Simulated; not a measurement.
The gradient vanishes at this geometry of C3H4O.

```xyz
8

O      1.6958    -0.3128    -0.6069
C     -0.7597    -0.6537     0.3212
C     -0.4731     0.8498     0.1219
C      0.4674     0.0002    -0.1727
H      2.1624     0.5157    -0.8307
H     -1.4227    -1.1762    -0.3840
H     -0.7862    -1.0690     1.3394
H     -0.8840     1.8459     0.2118
```
Charge 0, spin multiplicity 1.

**Question.** Is this stationary point a minimum or a saddle point for PBE-D3(BJ)/def2-TZVP, restricted? Give the evidence from the Hessian.

**Answer.** Minimum. Harmonic wavenumbers (cm⁻¹): 327, 408, 476, 624, 685, 916 (the lowest ones). The finite-difference Hessian keeps the D3 coordination weights fixed. Another start of this set ends 43.1 kcal/mol lower at this level (CC=C=O; Cs).
